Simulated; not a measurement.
Problem. Coulomb parameter of the 3d shell of the nickel ion Ni2+ in the model configuration [Ar] 3d7 4s1, as a second difference U = [E(n + 0.5) + E(n - 0.5) - 2 E(n)] / (0.5)^2 with all orbitals relaxed. "Bare": the charge of the atom changes with n. "Screened": the 4s shell takes up the change at fixed total charge, which measures U(3d,3d) + U(4s,4s) - 2 U(3d,4s). Calculated with a radial shooting solver on a logarithmic mesh with Libxc functionals: scalar-relativistic Kohn-Sham, PBE, spin-unpolarised, spherical densities, finite nucleus; Fermi nuclear charge, rms radius 3.7757 fm. Estimate both.

Solution. U(bare) = 18.617 eV, U(screened by 4s) = 4.780 eV, against the Slater integral F0(3d,3d) = 27.688 eV with frozen orbitals.

Time and hardware: 5 timed runs behind this needed 0.09 s of wall time each, on one thread (processor not recorded).
